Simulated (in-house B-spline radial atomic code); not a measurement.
**Binding energies in Fm**

NIST's tabulated ground configuration is [Rn] 5f12 7s2; each binding energy is the energy of the ion with one electron taken from that subshell, relaxed, less that of the parent. All numbers are computed (Dirac-Kohn-Sham PBE, spherical fractional occupations; Fermi nucleus of rms radius 5.88517 fm) with a radial B-spline atomic code at the basis-set limit, not measured. Energies include first-order Breit, QED and recoil terms.

| subshell | X-ray name | binding energy (eV) | -ε (eV) | relaxation (eV) |
| --- | --- | --- | --- | --- |
| 1s | K | 142144 | 142136.8 | -890.7 |
| 2s | L1 | 27453.9 | 27425.5 | -170.2 |
| 2p1/2 | L2 | 26652.8 | 26565.6 | -228.2 |
| 2p3/2 | L3 | 20810.3 | 20719.4 | -164.9 |
| 3s | M1 | 7118.6 | 7100.7 | -49.0 |
| 3p1/2 | M2 | 6721.1 | 6697.7 | -54.1 |
| 3p3/2 | M3 | 5349.9 | 5321.5 | -43.9 |
| 3d3/2 | M4 | 4729.2 | 4686.0 | -54.3 |
| 3d5/2 | M5 | 4465 | 4421.6 | -51.1 |
| 4s | N1 | 1903.8 | 1891.9 | -19.8 |
| 4p1/2 | N2 | 1716.1 | 1703.6 | -20.1 |
| 4p3/2 | N3 | 1344 | 1330.0 | -17.3 |
| 4d3/2 | N4 | 1048.1 | 1032.3 | -17.7 |
| 4d5/2 | N5 | 982 | 966.0 | -17.0 |
| 4f5/2 | N6 | 592.1 | 573.7 | -18.4 |
| 4f7/2 | N7 | 573.7 | 555.2 | -18.0 |
| 5s | O1 | 440.4 | 433.3 | -9.1 |
| 5p1/2 | O2 | 362.4 | 355.4 | -8.9 |
| 5p3/2 | O3 | 266 | 258.7 | -8.0 |
| 5d3/2 | O4 | 151.8 | 144.4 | -7.6 |
| 5d5/2 | O5 | 137.5 | 130.1 | -7.4 |
| 6s | P1 | 64.91 | 59.43 | -5.85 |
| 6p1/2 | P2 | 41.59 | 36.32 | -5.53 |
| 6p3/2 | P3 | 26.65 | 21.73 | -4.98 |
| 5f | - | 11.09 | 4.84 | -6.10 |
| 7s | - | 6.72 | 4.06 | -2.69 |

Relaxation = -ε minus the binding energy without Breit, QED and recoil terms. With a density functional, K lines can miss by some tenths of a per cent, more in light atoms. For a density functional the relaxation so defined is negative, because -ε of a Kohn-Sham level is smaller than the binding energy.

Emission lines follow as differences of binding energies, with λ = 12398.42 eV·Å / E:

```tsv
line	holes	energy (eV)	wavelength (Å)
K-L3	1s → 2p3/2	121333.5	0.10218
K-L2	1s → 2p1/2	115491.0	0.10735
K-M3	1s → 3p3/2	136793.9	0.090636
L3-M5	2p3/2 → 3d5/2	16345.3	0.75853
L2-M4	2p1/2 → 3d3/2	21923.6	0.56553
L1-M3	2s → 3p3/2	22104.0	0.56091
L3-M1	2p3/2 → 3s	13691.7	0.90554
L2-N4	2p1/2 → 4d3/2	25604.7	0.48422
M5-N7	3d5/2 → 4f7/2	3891.3	3.1862
M4-N6	3d3/2 → 4f5/2	4137.1	2.9969
```

Problem. What screening constant σ does Moseley's law, E = (3/4)·13.6057 eV·(Z - σ)², need for K-L3?

Solution. σ = -9.04.

Moseley's non-relativistic formula needs a falling, then negative, screening constant for heavy elements, because relativity binds the 1s electron more strongly than the formula allows.

Problem. What does it cost to remove both a 4f5/2 and a 5d3/2 electron?

Solution. 763.03 eV, which is 19.2 eV more than the two single binding energies together.

Problem. What does it cost to remove both a 1s and a 5p3/2 electron?

Solution. 142430 eV, which is 24.18 eV more than the two single binding energies together.

Problem. What does it cost to remove both a 5s and a 6p3/2 electron?

Solution. 478.81 eV, which is 11.77 eV more than the two single binding energies together.

Time and hardware: 40 timed runs behind this took 1.4 to 2.2 s of wall time each (median 1.5 s), on one thread (processor not recorded).
